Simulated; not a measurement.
The numbers below are computed, except where a source is named.
The oxygen ion O+, configuration [He] 2s1.5 2p3 3s0.5 (fractional occupations, a model configuration).

Level of theory: non-relativistic Kohn-Sham, AM05, spin-polarised, spherical densities, point nucleus; open shells are filled with parallel spins first (a radial shooting solver on a logarithmic mesh with Libxc functionals).

Energy parts (hartree):
total: -73.56131
kinetic: 73.31640
electron-nucleus: -169.85739
Hartree: 30.46116
exchange-correlation: -7.48148

Orbitals (lengths in bohr, moments of r in powers of bohr; r(90%) holds 90 % of the orbital's charge):
| orbital | occ. | eigenvalue (hartree) | <r> | <r^4> | r(90%) | <r^2> |
|---|---|---|---|---|---|---|
| 1s up | 1 | -19.71875 | 0.2008 | 0.007794 | 0.360 | 0.05451 |
| 1s down | 1 | -19.61401 | 0.1998 | 0.007569 | 0.357 | 0.05385 |
| 2s up | 1 | -1.71120 | 1.052 | 3.219 | 1.66 | 1.321 |
| 2s down | 0.5 | -1.41840 | 1.107 | 4.148 | 1.76 | 1.473 |
| 2p up | 3 | -1.16292 | 1.038 | 4.071 | 1.74 | 1.357 |
| 2p down | 0 | -0.86860 | 1.144 | 6.648 | 1.96 | 1.682 |
| 3s up | 0.5 | -0.30066 | 3.688 | 379.7 | 5.48 | 15.54 |
| 3p up | 0 | -0.21159 | 4.308 | 735.1 | 6.47 | 21.37 |

The highest occupied level is 3s up at -8.181 eV. The configuration is held as typed, so some empty levels lie below it. Spin moment in Bohr magnetons: 4. The spin density at the nucleus is 4.851 e/bohr^3 (1s -0.892, 2s 5.298, 3s 0.446), a Fermi contact field of 254 T.

The calculation behind this took 0.14 s on one thread (processor not recorded).
